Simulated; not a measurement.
Reactions of C4H3N (`C#CCC#N`).

Isolated molecules relaxed with PBE0-D4/def2-TZVP; ΔE leaves out vibrations. CCSD(T)/CBS is the MP2 limit (def2-TZVPP, def2-QZVPP) plus CCSD(T) − MP2 in def2-TZVPP, frozen cores. This one scheme is used for every species. Functionals use def2-TZVPP. B3LYP here is the variant with VWN-RPA as its local correlation; programs differ in this. For Ga outer-core shells are correlated without core-valence functions, which leaves a few kJ/mol of doubt a bond. Scalar relativity is left out up to krypton. Each species was taken in one conformer, which may not be the lowest.

```
                                                          reaction  ωB97X-V (eV)  MP2/CBS(def2) (eV)  B2PLYP (eV)  B3LYP-D4 (eV)  CCSD(T)/CBS(def2) (eV)
                       `C#CCC#N` + `C#CC#N` → `N#CC#CC#N` + `C#CC`         -0.04               -0.17        -0.21          -0.24                   -0.06
                         `C#CCC#N` + H₂ → acetonitrile + acetylene         -0.66               -0.59        -0.69          -0.65                   -0.66
                `C#CCC#N` + `[F][GaH2]` → `N#[C][GaH][F]` + `C#CC`         -0.70               -0.76        -0.74          -0.69                   -0.76
                `C#CCC#N` + benzene → `C#Cc1ccccc1` + acetonitrile         -0.39               -0.45        -0.43          -0.47                   -0.40
                             `C#CCC#N` + CH₃NH₂ → `C#CCCN` + `C#N`          0.05                0.02         0.08           0.08                    0.01
                                `C#CCC#N` + HCl → `C#CCCl` + `C#N`          0.51                0.51         0.50           0.49                    0.49
                   `C#CCC#N` + `CCCC#N` → `N#CCCCCC#N` + acetylene         -0.02               -0.04         0.04           0.03                   -0.05
`C#CCC#N` + `C#C[SiH](Cl)Cl` → `C#C[Si](Cl)(Cl)C#C` + acetonitrile         -0.79               -0.89        -0.83          -0.84                   -0.84
```

Largest T1 diagnostic: 0.015, for `N#CC#CC#N`.

Wall-clock times of runs on species here (2 to 16 atoms): PBE0-D4/def2-TZVPP single point (20 runs), 0.05 to 11 s each on 2 to 4 threads, plus one NVIDIA H100 GPU for 2 of the runs; PBE0-D4/def2-TZVP vibrational analysis (18 runs), 0.15 s to 4.8 min each on 2 to 4 threads, plus one NVIDIA H100 GPU for 2 of the runs. They ran on various AMD EPYC, Arm Neoverse and Intel Xeon processors (where recorded). Some hosts and some GPUs were shared, so the times are rough. The program was a development build.
